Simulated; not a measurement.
`NB(F)[TeH]` + `FCCl` → `FC(Cl)[TeH]` + `NBF`  (formal exchange of groups at a Te–B bond)

Program: an electronic-structure code. Geometries: PBE0-D4/def2-TZVP. ΔE: electronic, gas phase. CCSD(T)/CBS is the MP2 limit (def2-TZVPP, def2-QZVPP) plus CCSD(T) − MP2 in def2-TZVPP, frozen cores. This one scheme is used for every species. DFT in def2-TZVPP. Elements past krypton have def2 core potentials. For Te outer-core shells are correlated without core-valence functions, which leaves a few kJ/mol of doubt a bond. One conformer a species, not always the lowest.

`NB(F)[TeH]`:

```xyz
7

N    -0.419    0.530    0.770
B    -0.123    0.360   -0.577
F    -0.525    1.279   -1.460
Te    0.977   -1.334   -1.400
H    -0.149   -0.120    1.485
H    -0.932    1.332    1.099
H     1.171   -2.048    0.083
```

`FCCl`:

Cartesian coordinates in Å:
```
F -0.786 -1.106 0.054
C 0.008 -0.011 0.135
Cl 0.300 0.660 -1.473
H 0.971 -0.296 0.556
H -0.493 0.753 0.728
```

`FC(Cl)[TeH]`:

```xyz
6

F    -0.193    1.387   -1.138
C    -0.330    0.287   -0.358
Cl   -1.441    0.631    0.964
Te    1.665   -0.268    0.291
H    -0.770   -0.512   -0.951
H     1.069   -1.525    1.191
```

`NBF`:

Z-matrix (Å, degrees):
```
N
B 1 1.389
H 1 1.006 2 122.9
H 1 1.004 2 122.4 3 -180.0
F 2 1.337 1 119.2 3 0.0
H 2 1.196 1 121.8 3 -180.0
```

CCSD(T)/CBS gives +20.9 kcal/mol.

Q: Another level gave +22.2 kcal/mol. Which?
A. revPBE-D4/def2-TZVPP
B. BLYP-D4/def2-TZVPP
C. HF/def2-TZVPP
D. PBE0-D4/def2-TZVPP

A: D. PBE0-D4 22.2, revPBE-D4 20.1, HF/def2-TZVPP 24.0, BLYP-D4 18.4 kcal/mol.

Largest T1 diagnostic among the species: 0.012.

From BLYP to BHLYP (50 % exact exchange), in def2-TZVPP and without D4, ΔE moves by +3.2 kcal/mol. Leaving LDA and LC-ωPBE aside and taking each functional with its dispersion term where it has one, the values, not all of them listed here, spread over 4.6 kcal/mol, from BLYP-D4 to PBE-QIDH. In def2-TZVPP, CCSD(T) changes the Hartree–Fock value by −2.5 kcal/mol (the triples alone add −0.5 kcal/mol) and MP2 changes it by −2.2 kcal/mol.

CCSD(T)/CBS has its own doubt, a few kJ/mol and more with outer-core shells, so smaller differences from it don't rank the levels.

Wall-clock times of runs on species here (5 to 7 atoms): BLYP-D4/def2-TZVPP single point (4 runs), 0.4 to 2.4 s each on 2 to 4 threads; PBE-D4/def2-TZVPP single point (4 runs), 0.45 to 3 s each on 2 to 4 threads; LC-wPBE/def2-TZVPP single point (3 runs), 0.7 to 3 s each on 2 to 4 threads; MP2/def2-QZVPP single point (2 runs), 14 to 18 s each on 2 threads; PBE0-D4/def2-TZVP vibrational analysis (4 runs), 9.5 s to 1.8 min each on 2 to 4 threads; CCSD(T)/def2-QZVPP single point (2 runs), 20 s to 2.8 min each on 2 to 4 threads. They ran on Arm Neoverse V1 or Arm Neoverse V2 (where recorded). Some hosts were shared with other jobs. The program was a development build.
